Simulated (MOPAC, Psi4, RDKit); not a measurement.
Torsional profile of C2H4F6Si2, SMILES FC(F)(F)C[SiH2][Si](F)(F)F, singlet. Scanned: dihedral C2–C5–Si6–Si7; all other coordinates were relaxed at GFN2-xTB. Points at φ and −φ are mirror images. Heavy atoms are numbered in the order of the SMILES FC(F)(F)C[SiH2][Si](F)(F)F, hydrogens after them in the order of the atoms that carry them; the mirror image has the same energies with the sign of each dihedral reversed.

Levels: PM6, restricted, heats of formation // GFN2-xTB (MOPAC); UFF // GFN2-xTB (RDKit); PBE-D3(BJ)/def2-SVP // GFN2-xTB (Psi4).

Energies relative to the lowest point of each profile, in kJ/mol:

| φ / ° | PM6 | UFF |
|---|---|---|
| -165 | 0.7 | 1.9 |
| -150 | 2.2 | 5.0 |
| -135 | 4.0 | 10.9 |
| -105 | 4.9 | 10.4 |
| -90 | 4.4 | 7.8 |
| -45 | 4.8 | 3.0 |
| 0 | 8.8 | 12.3 |
| 45 | 4.8 | 3.0 |
| 75 | 3.0 | 2.8 |
| 90 | 4.4 | 7.8 |
| 105 | 4.9 | 10.4 |
| 180 | 0.0 | 0.0 |

Question: Predict the corresponding PBE-D3(BJ)/def2-SVP column.

Answer: -165: 7.0; -150: 7.9; -135: 10.9; -105: 9.1; -90: 5.7; -45: 0.0; 0: 6.4; 45: 0.0; 75: 2.2; 90: 5.7; 105: 9.1; 180: 7.0 (kJ/mol).
